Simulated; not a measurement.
Harmonic frequencies (cm⁻¹) at PBE0-D4/def2-TZVP from the program: 85, 201, 394, 401, 456, 533, 640, 714, 848, 910, 930, 959, 1143, 1206, 1413, 1634, 1748, 2666, 3494, 3597, 3709.

Each molecule was computed in one conformer, which needn't be the lowest.

(1) Which molecule is it?
A. `N=C(Cl)BN`
B. `FC[O][SnH3]`
C. `N=CNBCl`
D. `N=C(N)BCl`

## Answers

(1) A.

Wall times of runs on species here: PBE0-D4/def2-TZVP vibrational analysis (4 runs), 99 s to 3.2 min each. They ran on 2 to 4 threads of Arm Neoverse V1 (where recorded). Some shared hosts; development build.
